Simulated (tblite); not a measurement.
C3H11B2N.
Bonds: B1–C2, C2–B3, B3–N4, N4–C5, N4–C6. Hydrogens: H7, H8 on B1; H9, H10 on C2; H11 on B3; H12, H13, H14 on C5; H15, H16, H17 on C6.

Computed with GFN2-xTB (tblite), gas phase: L-BFGS steps from a force-field or distance-geometry start until the largest atomic force falls under 0.01 eV/Å.

Step 88: E = -474.4801 eV
```
atom  x, y, z in Å  |  force x, y, z in eV/Å
B1      2.4491    0.3665    0.1052   -0.023  -0.032   0.019
C2      1.5953   -0.7644    0.7513    0.020  -0.005  -0.015
B3      0.2570   -0.9725   -0.1149    0.005   0.013   0.016
N4     -0.8085   -0.0924   -0.0711   -0.019   0.001  -0.025
C5     -2.0537   -0.3206   -0.7723   -0.005   0.002  -0.013
C6     -0.8492    1.1387    0.6862   -0.008  -0.015   0.020
H7      3.0264    0.1656   -0.8942    0.025  -0.014   0.002
H8      2.5129    1.4376    0.5829   -0.010  -0.006  -0.029
H9      1.3354   -0.5598    1.7910   -0.012   0.004  -0.032
H10     2.1200   -1.7201    0.7207    0.014   0.044   0.018
H11     0.1542   -1.9186   -0.8025   -0.013   0.005  -0.015
H12    -2.2354    0.4709   -1.5074    0.010   0.006   0.018
H13    -2.0221   -1.2754   -1.2902    0.008   0.009   0.003
H14    -2.8946   -0.3300   -0.0703    0.022   0.003   0.003
H15    -1.5670    1.0577    1.5082   -0.044   0.013   0.032
H16    -1.1589    1.9733    0.0489    0.020  -0.040  -0.017
H17     0.1322    1.3557    1.0917    0.011   0.012   0.015
```

Step 89: E = -474.4805 eV
```
atom  x, y, z in Å  |  force x, y, z in eV/Å
B1      2.4481    0.3650    0.1029   -0.005  -0.008   0.021
C2      1.5973   -0.7647    0.7515   -0.024  -0.025  -0.003
B3      0.2578   -0.9726   -0.1150    0.014   0.010   0.009
N4     -0.8071   -0.0912   -0.0729    0.003  -0.010  -0.009
C5     -2.0526   -0.3193   -0.7726   -0.012  -0.013  -0.024
C6     -0.8496    1.1385    0.6866   -0.009  -0.013   0.023
H7      3.0283    0.1635   -0.8949    0.022  -0.013   0.005
H8      2.5084    1.4366    0.5802   -0.007  -0.001  -0.037
H9      1.3350   -0.5593    1.7905   -0.008   0.014  -0.031
H10     2.1224   -1.7198    0.7254    0.012   0.031   0.002
H11     0.1544   -1.9188   -0.8033   -0.010   0.014  -0.007
H12    -2.2367    0.4720   -1.5070    0.014   0.016   0.014
H13    -2.0232   -1.2738   -1.2912    0.017   0.007   0.004
H14    -2.8912   -0.3295   -0.0691    0.001   0.004   0.013
H15    -1.5689    1.0564    1.5076   -0.043   0.010   0.026
H16    -1.1595    1.9730    0.0493    0.024  -0.034  -0.012
H17     0.1304    1.3560    1.0952    0.011   0.011   0.007
```

Step 90: E = -474.4810 eV
```
atom  x, y, z in Å  |  force x, y, z in eV/Å
B1      2.4470    0.3632    0.0998    0.018   0.023   0.013
C2      1.5979   -0.7643    0.7521   -0.049  -0.033   0.006
B3      0.2580   -0.9731   -0.1143    0.023   0.001  -0.002
N4     -0.8064   -0.0910   -0.0739    0.009  -0.014   0.010
C5     -2.0519   -0.3181   -0.7739   -0.007  -0.015  -0.016
C6     -0.8500    1.1370    0.6884   -0.007  -0.006   0.025
H7      3.0280    0.1613   -0.8982    0.012  -0.015   0.019
H8      2.5067    1.4357    0.5762   -0.007  -0.004  -0.045
H9      1.3340   -0.5557    1.7899   -0.006   0.022  -0.022
H10     2.1251   -1.7180    0.7321    0.006   0.011  -0.014
H11     0.1546   -1.9188   -0.8034   -0.007   0.015  -0.004
H12    -2.2371    0.4744   -1.5062    0.015   0.024   0.008
H13    -2.0233   -1.2713   -1.2943    0.023  -0.001  -0.001
H14    -2.8892   -0.3301   -0.0694   -0.014   0.004   0.019
H15    -1.5719    1.0551    1.5080   -0.031   0.005   0.008
H16    -1.1578    1.9717    0.0503    0.024  -0.025  -0.006
H17     0.1293    1.3539    1.1000   -0.001   0.007   0.000
```

Step 91: E = -474.4814 eV
```
atom  x, y, z in Å  |  force x, y, z in eV/Å
B1      2.4471    0.3619    0.0976    0.023   0.037   0.010
C2      1.5977   -0.7638    0.7518   -0.050  -0.024   0.011
B3      0.2583   -0.9738   -0.1144    0.017  -0.006  -0.015
N4     -0.8062   -0.0917   -0.0750    0.013  -0.018   0.036
C5     -2.0522   -0.3171   -0.7749    0.001  -0.013  -0.003
C6     -0.8500    1.1347    0.6903   -0.008  -0.001   0.019
H7      3.0309    0.1600   -0.8984    0.011  -0.024   0.015
H8      2.5052    1.4352    0.5715   -0.007   0.008  -0.040
H9      1.3312   -0.5511    1.7877   -0.004   0.024  -0.007
H10     2.1282   -1.7152    0.7380   -0.004  -0.008  -0.024
H11     0.1546   -1.9192   -0.8037   -0.004   0.011  -0.006
H12    -2.2379    0.4769   -1.5051    0.016   0.026   0.003
H13    -2.0248   -1.2694   -1.2970    0.025  -0.004  -0.002
H14    -2.8884   -0.3297   -0.0692   -0.018   0.002   0.017
H15    -1.5742    1.0543    1.5087   -0.019  -0.004  -0.007
H16    -1.1552    1.9691    0.0512    0.019  -0.007  -0.002
H17     0.1289    1.3510    1.1040   -0.011   0.001  -0.004
```

Problem. Estimate the geometry and energy of step 92. (The exact step hangs on the optimiser's Hessian estimate; all steps are aligned on step 91, rigid shifts and turns removed.)

Solution. E = -474.4818 eV, largest force 0.050 eV/Å
```
atom  x, y, z in Å  |  force x, y, z in eV/Å
B1      2.4477    0.3610    0.0957    0.019   0.038  -0.001
C2      1.5959   -0.7624    0.7521   -0.022  -0.002   0.008
B3      0.2586   -0.9742   -0.1147    0.005  -0.012  -0.020
N4     -0.8066   -0.0930   -0.0746    0.003  -0.018   0.047
C5     -2.0526   -0.3170   -0.7760    0.009   0.000   0.016
C6     -0.8502    1.1321    0.6931   -0.008   0.003   0.008
H7      3.0304    0.1572   -0.9011    0.008  -0.026   0.024
H8      2.5081    1.4351    0.5673   -0.008   0.008  -0.038
H9      1.3280   -0.5443    1.7861   -0.003   0.018   0.006
H10     2.1299   -1.7118    0.7436   -0.016  -0.019  -0.026
H11     0.1553   -1.9185   -0.8051   -0.001   0.003  -0.013
H12    -2.2383    0.4795   -1.5039    0.019   0.021   0.004
H13    -2.0245   -1.2678   -1.3002    0.023  -0.005  -0.003
H14    -2.8887   -0.3308   -0.0700   -0.015  -0.003   0.010
H15    -1.5775    1.0542    1.5095   -0.007  -0.011  -0.021
H16    -1.1508    1.9664    0.0520    0.014   0.007   0.004
H17     0.1285    1.3466    1.1092   -0.023  -0.003  -0.006
```

The energy changes by -0.0004 eV. The first-order estimate −F·Δx gives -0.0005 eV and the mean of the old and new forces, exact on a quadratic surface, -0.0004 eV. The step makes an angle of 76° with the force vector and moves no atom by more than 0.008 Å.

What follows is the cost of the whole relaxation. Hardware: one thread of an Arm Neoverse N1, on a shared host. Cost: 1.0 s wall.
